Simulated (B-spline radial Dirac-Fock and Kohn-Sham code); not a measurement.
Ionisation energies of americium ions, computed and tabulated

Model: ΔSCF Dirac-Fock with Breit, self-energy and vacuum polarisation, finite nucleus, configuration average. Program: a radial B-spline solver. Each value is the difference of the configuration-average energies of two neighbouring ions in their tabulated ground configurations. Electron correlation is not included. NIST's values refer to the lowest levels; many for high charge states are themselves semi-empirical or theoretical. Where a p, d or f shell is open in either ion the computed value averages over both j values and all terms, while the table refers to the lowest levels; that difference holds spin-orbit splitting (largest in heavy or highly charged ions), term energies where several electrons share open shells, and correlation, and it can reach 10 % or more.

```csv
ion,configuration,computed (eV),NIST (eV),kind,NIST − computed (eV)
Am³³⁺,[Kr] 4d10 4f14 5s2,1225.5,1240 ± 60,theoretical,+14.48
Am³⁴⁺,[Kr] 4d10 4f14 5s1,1266.8,1280 ± 60,theoretical,+13.18
Am³⁵⁺,[Kr] 4d10 4f14,1515.6,1410 ± 70,theoretical,-105.58
Am³⁶⁺,[Kr] 4d10 4f13,1583.5,1490 ± 70,theoretical,-93.54
Am³⁷⁺,[Kr] 4d10 4f12,1652.6,1570 ± 80,theoretical,-82.56
Am³⁸⁺,[Kr] 4d10 4f11,1722.7,1650 ± 90,theoretical,-72.66
Am³⁹⁺,[Kr] 4d10 4f10,1793.8,1730 ± 90,theoretical,-63.81
Am⁴⁰⁺,[Kr] 4d10 4f9,1866.0,1820 ± 90,theoretical,-46.02
Am⁴¹⁺,[Kr] 4d10 4f8,1939.3,1900 ± 90,theoretical,-39.28
Am⁴²⁺,[Kr] 4d10 4f7,2013.6,1980 ± 100,theoretical,-33.58
Am⁴³⁺,[Kr] 4d10 4f6,2088.9,2070 ± 100,theoretical,-18.92
Am⁴⁴⁺,[Kr] 4d10 4f5,2165.3,2160 ± 110,theoretical,-5.29
Am⁴⁵⁺,[Kr] 4d10 4f4,2242.7,2240 ± 110,theoretical,-2.69
Am⁴⁶⁺,[Kr] 4d10 4f3,2321.1,2320 ± 110,theoretical,-1.12
Am⁴⁷⁺,[Kr] 4d10 4f2,2400.6,2410 ± 120,theoretical,+9.44
Am⁴⁸⁺,[Kr] 4d10 4f1,2481.0,2480 ± 120,theoretical,-1.03
```

Question: Where in this range is the largest relative jump, and why?

Answer: From Am³⁴⁺ (1266.8 eV) to Am³⁵⁺ (1515.6 eV), a factor of 1.20. The configuration goes from [Kr] 4d10 4f14 5s1 to [Kr] 4d10 4f14, so the next electron comes out of a deeper subshell.
